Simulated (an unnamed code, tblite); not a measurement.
Forces on C6H16Si4, a cluster cut from zinc blende SiC (hydrogen-capped) at its PBE-D4/def2-SVP geometry. Total charge 0; singlet.

The xTB rows come from tblite. Correlated methods freeze 26 core orbitals. Single mean-field runs in def2-TZVP are fitted with def2-universal-jkfit.

GFN2-xTB (tblite), largest force 0.75 eV/Å:

```xyz
26
positions Å, forces eV/Å
C    -1.322   -1.569   -0.734   -0.456   -0.540   -0.252
C     0.985   -1.440    1.306    0.339   -0.497    0.449
C     1.425   -0.460   -1.583    0.491   -0.158   -0.545
C    -0.985    1.440   -1.306   -0.339    0.496   -0.449
C     1.322    1.570    0.734    0.454    0.542    0.253
C    -1.425    0.460    1.583   -0.491    0.158    0.545
Si    0.554   -1.767   -0.515    0.172   -0.548   -0.160
Si   -1.901    0.169   -0.232   -0.590    0.052   -0.072
Si    0.449    0.300    1.845    0.140    0.094    0.572
Si    0.897    1.298   -1.098    0.278    0.402   -0.341
H    -1.852   -2.331   -0.120    0.313    0.464   -0.462
H    -1.597   -1.764   -1.794    0.135    0.067    0.710
H     0.489   -2.200    1.949    0.391    0.468   -0.393
H     2.081   -1.558    1.457   -0.724    0.019   -0.049
H     1.191   -0.638   -2.656    0.226    0.104    0.681
H     2.527   -0.563   -1.474   -0.709    0.052   -0.146
H    -1.255    1.291   -2.374    0.146    0.168    0.691
H    -1.315    2.467   -1.032    0.187   -0.655   -0.249
H     2.422    1.498    0.877   -0.712    0.119   -0.068
H     1.025    2.598    1.037    0.266   -0.651   -0.180
H    -1.956   -0.271    2.231    0.310    0.533   -0.383
H    -1.761    1.472    1.900    0.173   -0.688   -0.152
H     0.990   -3.157   -0.920   -0.125    0.400    0.117
H    -3.396    0.301   -0.415    0.430   -0.038    0.053
H     0.803    0.536    3.296   -0.102   -0.068   -0.418
H     1.603    2.320   -1.961   -0.203   -0.294    0.248
```

PBE0-D4/def2-TZVP (unnamed code), largest force 0.52 eV/Å:

```
C -0.110 -0.131 -0.061
C 0.082 -0.121 0.108
C 0.119 -0.038 -0.132
C -0.082 0.120 -0.108
C 0.110 0.131 0.061
C -0.119 0.038 0.132
Si -0.053 0.170 0.050
Si 0.183 -0.017 0.022
Si -0.043 -0.028 -0.178
Si -0.086 -0.125 0.106
H 0.251 0.358 -0.278
H 0.134 0.098 0.491
H 0.223 0.357 -0.303
H -0.509 0.062 -0.077
H 0.100 0.084 0.502
H -0.514 0.050 -0.042
H 0.130 0.061 0.498
H 0.157 -0.480 -0.119
H -0.513 0.024 -0.070
H 0.130 -0.481 -0.143
H 0.252 0.334 -0.306
H 0.162 -0.468 -0.154
H -0.090 0.288 0.084
H 0.310 -0.027 0.038
H -0.074 -0.049 -0.301
H -0.147 -0.212 0.179
```

B2PLYP/def2-TZVP (unnamed code), largest force 0.55 eV/Å:

```
C -0.164 -0.194 -0.090
C 0.122 -0.179 0.161
C 0.177 -0.057 -0.196
C -0.122 0.178 -0.161
C 0.163 0.195 0.091
C -0.177 0.057 0.196
Si 0.059 -0.187 -0.054
Si -0.201 0.018 -0.025
Si 0.047 0.032 0.195
Si 0.095 0.137 -0.116
H 0.258 0.372 -0.305
H 0.133 0.092 0.522
H 0.248 0.372 -0.315
H -0.539 0.054 -0.072
H 0.119 0.087 0.526
H -0.541 0.049 -0.058
H 0.131 0.078 0.525
H 0.160 -0.504 -0.139
H -0.541 0.039 -0.069
H 0.150 -0.504 -0.148
H 0.259 0.363 -0.316
H 0.163 -0.499 -0.152
H -0.124 0.396 0.116
H 0.426 -0.038 0.052
H -0.101 -0.067 -0.414
H -0.201 -0.291 0.246
```

Time and hardware: inputs of 26 atoms, on AMD EPYC 7R13. PBE0-D4/def2-TZVP single point in the unnamed code, 14 s on one NVIDIA H100 GPU, with 2 threads. The hosts and some GPUs were shared, and the unnamed code was a development build.
